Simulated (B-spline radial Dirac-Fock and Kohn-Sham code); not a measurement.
Model: Dirac-Fock (average of configuration) total-energy differences with a finite nucleus, the Breit interaction including its frequency dependence, and self-energy and vacuum-polarisation corrections. Program: a radial atomic solver. No correlation.

Question: Identify the element and charge state from the binding energies below (tabulated ground configuration; the least bound level is included).

```
level  binding energy (eV)
    K             110160.3
   L1              26695.6
 L2,3              24186.2
```

Answer: Fr⁷⁹⁺: Z = 87 with 8 electrons, [He] 2s2 2p4. The hydrogen-like estimate √(E/Ry) = 90.0 for the K level lies 3.0 above Z (screening lowers it, relativity raises it); the outermost level, at 24186.2 eV, fixes the charge.

Question: Identify the element and charge state from the binding energies below (tabulated ground configuration; the least bound level is included).

| level | binding energy (eV) |
| --- | --- |
| L2 | 12307.5 |
| L3 | 10883.8 |
| M2 | 3029.2 |
| M3 | 2716.0 |
| M4 | 2294.9 |
| N2 | 857.0 |
| O1 | 364.9 |

Answer: Re¹⁵⁺: Z = 75 with 60 electrons, [Kr] 4d10 4f12 5s2.

Values without a named source are computed, but for edge energies of neutral atoms, which are taken from tables.
